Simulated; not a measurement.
Results at the PBE0-D4/def2-TZVP geometry: ideal-gas entropy at 298 K and 1 bar (rigid rotor, harmonic PBE0-D4/def2-TZVP) 393 J/(mol·K); LUMO energy (PBE0/def2-TZVPP) -1.55 eV; size of the dipole moment (PBE/def2-TZVPP) 0.85 D.

Each molecule was computed in one conformer, which needn't be the lowest.

(1) Which molecule gave them?
A. `SC1[SiH2]S1`
B. `[CH2]1[SnH2][Te]1`
C. `[CH3][SnH]([AlH2])[SiH3]`
D. `[CH3][AlH][S][GaH2]`

Results:

(1) D. The others give `[CH3][SnH]([AlH2])[SiH3]`: 433, -2.19, 0.84; `[CH2]1[SnH2][Te]1`: 324, -1.46, 1.88; `SC1[SiH2]S1`: 317, -0.65, 1.16.

Wall times of runs on species here: PBE0-D4/def2-TZVP vibrational analysis (4 runs), 53 s to 3.9 min each. They ran on 2 to 4 threads of various AMD EPYC and Arm Neoverse processors (where recorded). Some shared hosts; development build.
